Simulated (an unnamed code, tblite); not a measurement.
Forces on ReO3(CH3) (CH3O3Re) at its PBE0-D4/def2-SVP geometry. The state is a singlet with charge 0.

In the def2 sets Re takes a core potential; there is no spin–orbit coupling. The xTB rows come from tblite.

GFN1-xTB (tblite), largest force 3.07 eV/Å:

```xyz
8
positions Å, forces eV/Å
Re    0.130   -0.849   -0.503    0.401   -2.619   -1.558
O     0.075   -0.430   -2.147    0.008   -0.122    2.021
O     1.645   -1.447   -0.028   -1.727    1.002   -0.322
O    -1.150   -1.865   -0.042    1.360    1.464   -0.305
C    -0.140    0.917    0.543   -0.081    0.528    0.315
H     0.666    1.619    0.280   -0.527   -0.336    0.232
H    -0.110    0.704    1.623   -0.036    0.246   -0.617
H    -1.115    1.350    0.275    0.601   -0.164    0.235
```

GFN2-xTB (tblite), largest force 3.75 eV/Å:

```
Re 0.489 -3.197 -1.900
O -0.030 0.153 1.465
O -1.170 0.892 -0.073
O 0.858 1.195 -0.062
C -0.082 0.533 0.317
H -0.252 0.034 0.204
H -0.042 0.283 -0.156
H 0.229 0.108 0.205
```

PBE0-D4/def2-TZVP (unnamed code), largest force 0.32 eV/Å:

```
Re 0.020 -0.112 -0.075
O 0.003 -0.025 0.107
O -0.095 0.040 -0.028
O 0.079 0.066 -0.026
C -0.042 0.271 0.163
H -0.215 -0.187 0.071
H -0.008 0.060 -0.285
H 0.260 -0.113 0.072
```

Wall-clock with 8 atoms in the input: PBE0-D4/def2-TZVP single point in the unnamed code, 3.3 s on 4 threads, on Arm Neoverse V1. The hosts were shared with other jobs. The unnamed code was a development build.
